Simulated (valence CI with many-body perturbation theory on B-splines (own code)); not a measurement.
# Ds5+: E2, M1 decay

Method: relativistic CI+MBPT: five valence electrons over a frozen Dirac-Fock core [Rn] 5f14, radial functions for each j: 7 s, 7 p, 8 d, 6 f, 4 g, 1 h, with the one-electron correlation potential Σ1, the two-electron term Σ2, the three-electron term Σ3, Breit, model QED; selected CI, second order for the rest, scaled by the run's own slope (own B-spline code, finite nucleus).

No measured levels were compared; by estimate terms of the open shell hold to 2 to 4 % of their energy, and close levels can change places; different configurations can be misplaced against each other by 1,000 to 8,000 cm⁻¹. Core correlation moves these levels by up to 12000 cm⁻¹, and in measured spectra 5 to 20 % of such shifts remained as error; rates that hang on mixing are uncertain with them. Among the levels kept, up to 1000 cm⁻¹ of a level comes from second order outside the variational space, and about a tenth of that is noise between levels of different J, which matters for small intervals. Only levels of the ground parity were solved; by the run's estimate the other parity begins above the list, which can be wrong where configurations are misplaced.

Lines 1 to 50 of 120 in falling wavelength, among levels below 86887 cm⁻¹, chosen from the decays that carry over 1 % of a level's rate. Wavelengths and rates use the calculated energies, so an error of 2000 cm⁻¹ moves a line at 2038 nm by 41 % and its rate by three times that or more. Electric multipoles are in the length gauge, E1 and E2 with the static RPA response of the core. Weak lines are less certain than strong ones. Lines between different terms over intervals too small for the method are left out, as are lines whose strength nearly cancels. Where a level lies close to another of its J and parity, the split of strength between their lines is uncertain. Intervals below about 2000 cm⁻¹, as at the head of this list, are uncertain by tens of per cent. Branching is blank where the lifetime is uncertain.

Levels are named by their leading jj configuration (3d3/2^4 stands for four electrons in 3d with j = 3/2), which in mixed levels can hold well under half, so a name can repeat and another be missing. Letters in brackets count levels of one name in rising energy.

| λ vac (nm) | Upper | Lower | Type | A (s⁻¹) | Branch % |
| --- | --- | --- | --- | --- | --- |
| 5081 | (6d3/2^3 6d5/2^2) J=9/2 | (6d3/2^3 6d5/2^2) J=11/2 | M1 | 9.68e-02 | 4.0 |
| 3192 | (6d3/2^3 6d5/2^2) J=11/2 | (6d3/2^3 6d5/2^2) J=7/2 [a] | E2 | 6.42e-08 |  |
| 2038 | (6d3/2^2 6d5/2^3) J=7/2 [b] | (6d3/2^2 6d5/2^3) J=5/2 [b] | M1 | 7.01e-01 | 1.0 |
| 2024 | (6d3/2^3 6d5/2 7s) J=7/2 | (6d3/2^3 6d5/2 7s) J=5/2 [a] | M1 | 2.90e+00 | 2.4 |
| 2005 | (6d3/2^3 6d5/2^2) J=5/2 [b] | (6d3/2^3 6d5/2^2) J=3/2 [a] | M1 | 1.44e+00 | 2.9 |
| 1960 | (6d3/2^3 6d5/2^2) J=9/2 | (6d3/2^3 6d5/2^2) J=7/2 [a] | M1 | 1.90e+00 | 78.9 |
| 1859 | (6d3/2^2 6d5/2^3) J=13/2 | (6d3/2^2 6d5/2^3) J=11/2 | M1 | 1.07e+00 | 2.6 |
| 1785 | (6d3/2^3 6d5/2 7s) J=3/2 [a] | (6d3/2^3 6d5/2^2) J=1/2 | M1 | 3.45e+00 | 2.1 |
| 1619 | (6d3/2^3 6d5/2^2) J=7/2 [b] | (6d3/2^3 6d5/2^2) J=5/2 [b] | M1 | 2.32e+00 | 15.0 |
| 1359 | (6d3/2^2 6d5/2^3) J=5/2 [c] | (6d3/2^2 6d5/2^3) J=3/2 [a] | M1 | 4.85e+00 | 1.3 |
| 1241 | (6d3/2^3 6d5/2 7s) J=5/2 [a] | (6d3/2^3 6d5/2 7s) J=3/2 [a] | M1 | 1.82e+01 | 19.1 |
| 1214 | (6d3/2^2 6d5/2^3) J=7/2 [b] | (6d3/2^3 6d5/2 7s) J=5/2 [a] | M1 | 2.56e+00 | 3.7 |
| 1107 | (6d3/2^3 6d5/2 7s) J=9/2 | (6d3/2^2 6d5/2^3) J=9/2 [a] | M1 | 3.48e+00 | 1.7 |
| 1017 | (6d3/2^2 6d5/2^3) J=3/2 [a] | (6d3/2^3 6d5/2^2) J=3/2 [b] | M1 | 6.70e+00 | 1.2 |
| 1004 | (6d3/2^3 6d5/2^2) J=7/2 [a] | (6d3/2^3 6d5/2^2) J=5/2 [a] | M1 | 1.35e+01 | 11.9 |
| 988.8 | (6d3/2^2 6d5/2^3) J=5/2 [c] | (6d3/2^3 6d5/2 7s) J=5/2 [a] | M1 | 5.26e+00 | 1.4 |
| 962.6 | (6d3/2^3 6d5/2^2) J=1/2 | (6d3/2^3 6d5/2^2) J=3/2 [a] | M1 | 2.08e+01 | 47.5 |
| 960.9 | (6d3/2^2 6d5/2^3) J=5/2 [b] | (6d3/2^3 6d5/2^2) J=3/2 [b] | M1 | 7.71e+00 | 2.9 |
| 938.9 | (6d3/2^3 6d5/2^2) J=7/2 [b] | (6d3/2^3 6d5/2^2) J=7/2 [a] | M1 | 4.84e+00 | 31.4 |
| 915.3 | (6d3/2^2 6d5/2^3) J=3/2 [a] | (6d3/2^2 6d5/2^3) J=5/2 [a] | M1 | 7.63e+00 | 1.4 |
| 908.7 | (6d3/2^3 6d5/2 7s) J=3/2 [a] | (6d3/2^3 6d5/2^2) J=5/2 [b] | M1 | 3.73e+00 | 2.3 |
| 889.9 | (6d3/2^2 6d5/2^3) J=7/2 [b] | (6d3/2^2 6d5/2^3) J=7/2 [a] | M1 | 1.34e+00 | 1.9 |
| 878.1 | (6d3/2^2 6d5/2^3) J=5/2 [b] | (6d3/2^3 6d5/2 7s) J=3/2 [a] | M1 | 6.39e+00 | 2.4 |
| 869.8 | (6d3/2^2 6d5/2^3) J=5/2 [b] | (6d3/2^2 6d5/2^3) J=5/2 [a] | M1 | 4.55e+00 | 1.7 |
| 861.3 | (6d3/2^2 6d5/2^3) J=9/2 [a] | (6d3/2^3 6d5/2^2) J=7/2 [b] | M1 | 1.59e+01 | 13.7 |
| 834.3 | (6d3/2^3 6d5/2^2) J=3/2 [b] | (6d3/2^3 6d5/2^2) J=5/2 [b] | M1 | 6.06e+00 | 6.0 |
| 825.2 | (6d3/2^2 6d5/2^3) J=1/2 [a] | (6d3/2^3 6d5/2^2) J=1/2 | M1 | 3.26e+01 | 12.6 |
| 762.4 | (6d3/2^2 6d5/2^3) J=5/2 [c] | (6d3/2^2 6d5/2^3) J=7/2 [a] | M1 | 5.73e+00 | 1.6 |
| 740.7 | (6d3/2^3 6d5/2^2) J=1/2 | (6d3/2^4 7s) J=1/2 | M1 | 1.57e+01 | 35.8 |
| 692.6 | (6d3/2^3 6d5/2^2) J=5/2 [b] | (6d3/2^3 6d5/2^2) J=5/2 [a] | M1 | 4.63e+01 | 93.3 |
| 655.1 | (6d3/2^3 6d5/2 7s) J=1/2 | (6d3/2^3 6d5/2 7s) J=3/2 [a] | M1 | 2.58e+01 | 4.3 |
| 650.6 | (6d3/2^2 6d5/2^3) J=5/2 [a] | (6d3/2^3 6d5/2^2) J=7/2 [a] | M1 | 2.95e+01 | 5.8 |
| 647.8 | (6d3/2^2 6d5/2^3) J=7/2 [a] | (6d3/2^3 6d5/2^2) J=9/2 | M1 | 3.99e+01 | 20.0 |
| 625.3 | (6d3/2^3 6d5/2 7s) J=3/2 [a] | (6d3/2^3 6d5/2^2) J=3/2 [a] | M1 | 8.77e+00 | 5.4 |
| 622.6 | (6d3/2^2 6d5/2^3) J=7/2 [a] | (6d3/2^3 6d5/2^2) J=5/2 [b] | M1 | 3.53e+01 | 17.7 |
| 616.7 | (6d3/2^2 6d5/2^3) J=5/2 [b] | (6d3/2^3 6d5/2^2) J=7/2 [b] | M1 | 2.89e+01 | 10.9 |
| 609.0 | (6d3/2^2 6d5/2^3) J=3/2 [a] | (6d3/2^3 6d5/2^2) J=1/2 | M1 | 1.51e+01 | 2.8 |
| 603.8 | (6d3/2^3 6d5/2^2) J=5/2 [a] | (6d3/2^4 6d5/2) J=5/2 | M1 | 1.72e+02 | 100.0 |
| 589.2 | (6d3/2^3 6d5/2^2) J=3/2 [b] | (6d3/2^3 6d5/2^2) J=3/2 [a] | M1 | 8.41e+00 | 8.3 |
| 581.7 | (6d3/2^2 6d5/2^3) J=5/2 [c] | (6d3/2^3 6d5/2^2) J=3/2 [b] | M1 | 4.02e+01 | 11.0 |
| 550.2 | (6d3/2^2 6d5/2^3) J=5/2 [c] | (6d3/2^3 6d5/2 7s) J=3/2 [a] | M1 | 1.32e+01 | 3.6 |
| 528.7 | (6d3/2^2 6d5/2^3) J=11/2 | (6d3/2^3 6d5/2^2) J=9/2 | M1 | 2.83e+01 | 15.6 |
| 524.5 | (6d3/2^3 6d5/2 7s) J=5/2 [a] | (6d3/2^3 6d5/2^2) J=5/2 [b] | M1 | 7.63e+00 | 8.0 |
| 523.5 | (6d3/2^3 6d5/2 7s) J=3/2 [a] | (6d3/2^4 7s) J=1/2 | M1 | 1.26e+02 | 77.3 |
| 522.8 | (6d3/2^2 6d5/2^3) J=9/2 [a] | (6d3/2^3 6d5/2^2) J=11/2 | M1 | 3.55e+01 | 30.5 |
| 497.9 | (6d3/2^3 6d5/2^2) J=3/2 [b] | (6d3/2^4 7s) J=1/2 | M1 | 1.27e+01 | 12.6 |
| 486.9 | (6d3/2^2 6d5/2^3) J=7/2 [a] | (6d3/2^3 6d5/2^2) J=7/2 [a] | M1 | 6.62e+01 | 33.1 |
| 485.1 | (6d3/2^3 6d5/2^2) J=7/2 [b] | (6d3/2^3 6d5/2^2) J=5/2 [a] | M1 | 9.44e-01 | 6.1 |
| 479.2 | (6d3/2^3 6d5/2 7s) J=1/2 | (6d3/2^3 6d5/2^2) J=1/2 | M1 | 4.32e+01 | 7.2 |
| 478.8 | (6d3/2^2 6d5/2^3) J=11/2 | (6d3/2^3 6d5/2^2) J=11/2 | M1 | 1.53e+02 | 84.4 |

Time and hardware: the run behind this took 12 min (wall time) on one thread of Intel Xeon at 2.3 GHz. The host was shared with other jobs, which can slow a run.
